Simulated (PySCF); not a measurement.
A mixed set of molecules. Method: PySCF 2.14.0, density-fitted response routines, TDDFT wB97X-D/def2-SVPD, vertical, gas phase, core orbitals frozen in the response. Geometries: GFN2-xTB; one conformer of each isolated species. Triplets are in the Tamm–Dancoff approximation.

Question: Rank by computed lowest singlet excitation energy, highest first.
A. `C#C[SiH2]C[SiH2]F`
B. `C=C(C)[Si@](C)(F)Cl`
C. `C=CC#CC#CC1CC1`
D. `O=P1(P)C=CCC=C1`
E. `C=N[C@@H]1[C@@H](F)[C@H]1S`

Answer: B (6.80 eV), A (6.20 eV), D (5.54 eV), E (5.11 eV), C (4.08 eV).

```tsv
SMILES	S1 (eV)	LUMO (eV)	HOMO (eV)	f (S1)	first f ≥ 0.01 (nm)	S1 mainly
C=C(C)[Si@](C)(F)Cl	6.80	1.30	-9.74	0.007	175	H-1→L (86%)
C#C[SiH2]C[SiH2]F	6.20	1.53	-10.15	0.000	158	H-1→L (44%)
O=P1(P)C=CCC=C1	5.54	0.53	-9.12	0.067	224	H→L (88%)
C=N[C@@H]1[C@@H](F)[C@H]1S	5.11	1.13	-8.67	0.002	198	H-1→L (88%)
C=CC#CC#CC1CC1	4.08	0.31	-8.06	0.029	304	H-1→L (56%)
```

H and L stand for HOMO and LUMO.

Timing: 5 timed runs behind this (TDDFT wB97X-D/def2-SVPD; inputs of 13 to 17 atoms) needed 48 s to 2.1 min of wall time each (median 58 s), on one thread of various Arm Neoverse and Intel Xeon processors (where recorded). Some hosts were shared, so the times are rough.
